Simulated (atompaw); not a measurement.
**LDA (PW92) PAW (atompaw) dataset for erbium, scalar-relativistic all-electron reference.**

atompaw 4.2.0.5 was run on this input:

```
Er 68
LDA-PW scalarrelativistic loggrid 2001 logderivrange -6 5 276
6 6 5 4 0 0
6 1 0
5 2 0
4 3 12
0 0 0
c
c
c
c
v
v
c
c
c
v
v
c
c
v
v
3
3.00 2.75 2.55 1.80
n
n
y
0.5
n
y
1.45
n
custom rrkj gramschmidtortho gaussian
4 0.5 troulliermartins
1.40
2.25
2.40
3.00
3.00
0.70
1.30
1.30
PWSCFOUT
UPFDX 0.0125d0 UPFXMIN -7.d0 UPFZMESH 68.d0
END
```

Command:

```bash
atompaw < Er.input > Er.log
```

Resulting log (summary file):

```
[... start of the log left out ...]
         rc =    3.0020980371954722
        irc =         1518
   rc_shape =    2.7669654499996348
    rc_vloc =    2.5502484815734632
    rc_core =    1.8031873315801565
   Vloc: Norm-conserving Troullier-Martins with l= 4;e=   5.0000E-01
   Projector type: RRKJ pseudization + Gram-Schmidt ortho.
   Gaussian compensation charge shape with gausstol =   1.0000E-04

 Number of basis functions     8
 No.   n  nodes  l      Energy         Cp coeff         Occ
  1    5    4    0   -0.3823853E+01  0.1000000E+01  0.2000000E+01
  2    6    5    0   -0.2930033E+00 -0.1081731E+00  0.2000000E+01
  3    5    3    1   -0.1950004E+01  0.1000000E+01  0.6000000E+01
  4    6    4    1   -0.8692732E-01  0.3485414E+01  0.0000000E+00
  5    5    2    2   -0.7933849E-01  0.1000000E+01  0.0000000E+00
  6  999    3    2    0.5000000E+00  0.9086740E+00  0.0000000E+00
  7    4    0    3   -0.2469653E+00  0.1000000E+01  0.1200000E+02
  8  999    1    3    0.1450000E+01  0.2747217E+00  0.0000000E+00

 Eigenvalues of overlap operator (in the basis of projectors):
    1       -3.50584882E-01
    2       -2.94604733E-01
    3        7.33424882E-01
    4        6.34112107E+00
    5        1.03938900E+01
    6        2.26430424E+01
    7        5.23094189E+04
    8        3.30658722E+06

The overlap operator has at least one negative eigenvalue!
It might be not positive definite...
Program is stopping.
This probably means that your projectors are too similar
or that your PAW basis is incomplete.
Advice: try to change your input parameters (f.i. : reference energies).
```

The run stopped because the overlap operator built from these waves and projectors is not positive definite.

The run took about 100 s on one core of a shared server CPU.
